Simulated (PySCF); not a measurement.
A geometry optimisation on `CCB(Cl)Br`.

Computed with PBE0-D3(BJ)/def2-SVP geometry optimisation, gas phase (PySCF 2.14.0). Start geometry: GFN2-xTB. The command runs a driver script over a list of jobs; the input below is this job's line of settings and its coordinates in Å.

Command:
```bash
OMP_NUM_THREADS=1 python probes_run.py task.json out
```

Input:
```
{"job": {"xc": "PBE0", "basis": "def2-SVP", "d3": "d3bj", "grid": 1, "shake": 0.01, "kind": "geom"}, "charge": 0, "multiplicity": 1}
C     -1.205230     0.040180     0.332620
C      0.068260    -0.542660    -0.212340
B      1.322060     0.407580    -0.203560
Cl     1.316690     2.020230     0.386720
Br     2.979490    -0.270200    -0.858530
H     -1.108930     0.378000     1.362180
H     -1.502160     0.936780    -0.253060
H     -2.017980    -0.654690     0.273080
H     -0.100690    -0.884700    -1.214960
H      0.298940    -1.451460     0.366800
```

Output:
```
step   0  E = -3137.41216543  max force = 0.026288
step   1  E = -3137.41533994  max force = 0.008385
step   2  E = -3137.41552290  max force = 0.003040
step   3  E = -3137.41553531  max force = 0.000796
step   4  E = -3137.41554978  max force = 0.000239
optimisation converged
```

Energies in Eh; «max force» is the largest Cartesian gradient component in Eh/bohr.

Problem. Give the first gradient maximum in eV/Å.

Solution. With 1 Eh/bohr = 51.422 eV/Å, 1.352 eV/Å.

Problem. How much energy does the optimisation release, in kJ/mol?

Solution. E(step 0) − E(last step) = 0.003384 Eh, which is 8.9 kJ/mol.

Main results: final energy -3137.41555 Eh after 4 steps; dipole 1.43 D.

Problem. Give the final coordinates.

Solution. 0.035 Å rms from the input after alignment:
```
atom  x, y, z in Å
C1    -1.3826    0.0791    0.1576
C2    -0.1124   -0.5706   -0.3731
B3     1.1942    0.2848   -0.3616
Cl4    1.2371    1.9222    0.2554
Br5    2.8261   -0.4569   -1.0434
H6    -1.2638    0.3968    1.2044
H7    -1.6464    0.9764   -0.4223
H8    -2.2366   -0.6123    0.1118
H9    -0.2457   -0.9214   -1.4137
H10    0.1227   -1.5006    0.1793
```

On one thread, Arm Neoverse V2 (aarch64), no GPU, on a shared host, this took 23 s and 0.46 GiB of memory at its peak.
Labels such as C1 count atoms from 1, the log's own numbers from 0.
